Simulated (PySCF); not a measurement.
B(H)2(PH2) (BH₄P), SMILES PB. Heavy atoms are numbered as in [BH2:1][PH2:4]. Hydrogens are named by the atom that carries them.

Coordinates come from a B3LYP-D3(BJ)/def2-TZVP optimisation.

Computed with M06-2X/def2-TZVPD in PySCF.

ESP charges are fitted to the potential on shells at 1.4 to 2.0 van der Waals radii. Atomic charges (e), one atom of each kind:

| atom | meta-Löwdin | IAO | ESP fit |
|---|---|---|---|
| B1 (BH2) | -0.17 | ___ | 0.07 |
| H on B1 | 0.03 | ___ | -0.03 |
| P4 (PH2) | 0.06 | ___ | -0.21 |
| H on P4 | 0.02 | ___ | 0.09 |

Problem. What belongs in the gaps? (An estimate is asked for; the answer gives what the named calculation found.)

Solution. 
- B1 (BH2), IAO: -0.19
- H on B1, IAO: 0.03
- P4 (PH2), IAO: 0.15
- H on P4, IAO: 0.00
